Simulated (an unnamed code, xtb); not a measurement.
PBE-D3(BJ) against B3LYP (VWN5)-D3(BJ) for H6NSi3, multiplicity 2. Each level is taken at its own relaxed geometries (xtb for GFN2-xTB; the unnamed code for the rest; where no basis is named, def2-TZVP; DFT functionals carry a dispersion term only where D3 is named).

The structure compared is the lowest at B3LYP (VWN5)-D3(BJ) among those that both levels reach and that pass the checks made (modes over 15 cm⁻¹, clear bonding, no singlet with degenerate open orbitals and, where defined, T1 under 0.022 for singlets or 0.03 for open shells and <S²> within 0.1 of the pure value). Its geometry at B3LYP (VWN5)-D3(BJ):

```xyz
10

Si    -1.4001     0.0192    -0.3585
N     -0.0081    -1.0361    -0.3503
Si     1.4230    -0.1831     0.1744
Si     0.1022     1.7576     0.1257
H     -2.1025     0.0378    -1.6678
H     -2.4248    -0.3135     0.6683
H     -0.0318    -2.0157    -0.5966
H      2.5480    -0.2954    -0.7900
H      1.9492    -0.6270     1.4939
H     -0.0552     2.6561     1.3009
```
Charge 0, spin multiplicity 2.

| quantity | GFN2-xTB | PBE-D3(BJ) | B3LYP (VWN5)-D3(BJ) | PBE-D3(BJ) − B3LYP (VWN5)-D3(BJ) |
|---|---|---|---|---|
| N/[Si]=[SiH]/[SiH3] (Cs) above N1[SiH2][SiH][SiH2]1 (Cs) (kcal/mol) | - | 21.5 | 22.4 | -0.9 |
| [SiH2][Si@H]1N[SiH2]1 (C1) above N1[SiH2][SiH][SiH2]1 (Cs) (kcal/mol) | - | 23.0 | 24.6 | -1.7 |
| [SiH3][Si]1N[SiH2]1 (C1) above N1[SiH2][SiH][SiH2]1 (Cs) (kcal/mol) | - | 18.4 | 19.9 | -1.5 |
| [SiH3]N1[SiH][SiH2]1 (C1) above N1[SiH2][SiH][SiH2]1 (Cs) (kcal/mol) | - | 11.8 | 8.7 | +3.1 |
| N[Si]([SiH2])=[SiH2] (Cs) above N1[SiH2][SiH][SiH2]1 (Cs) (kcal/mol) | - | 29.2 | 31.9 | -2.7 |
| mean N–H bond (Å) | 1.006 | 1.018 | 1.010 | +0.008 |
| mean N–Si bond (Å) | 1.747 | 1.755 | 1.747 | +0.009 |
| mean Si–H bond (Å) | 1.475 | 1.502 | 1.487 | +0.014 |
| mean Si–Si bond (Å) | 2.327 | 2.346 | 2.348 | -0.002 |
| highest mode (cm⁻¹) | 3480 | 3492 | 3565 | -73 |
| harmonic zero-point energy (kcal/mol) | 34.42 | 35.55 | 36.84 | -1.29 |

A dash: that level gave no like point that passes the checks.

Energy differences are electronic, without zero-point terms. The ab initio and DFT runs are unrestricted. Only some starts were tried; other isomers or loose complexes may lie lower. Modes are matched by rank, not by symmetry. 

B3LYP (VWN5)-D3(BJ) is itself an approximate functional, so these are differences between two approximations. Differences are taken before rounding.
Like structures have the same bonds, angles within 12° and torsions within 30°; open shells and d-metal species must also agree within 0.045 Å and 12 % in the top mode, and such a diatomic may not be both longer by over 0.015 Å and stiffer by over 3 % at one level, to screen out the grossest mismatches of electronic state.
GFN2-xTB: This xTB method has no spin polarisation; the multiplicity only sets the occupations.
Bonds are judged by distance (1.2 times the sum of covalent radii, 1.32 for bridging hydrogen, 1.5 where pieces are held stiffly; atoms across a flat four-ring of two O, N, S or halogen bridges, and doubly bridged s-block atoms, are not joined).
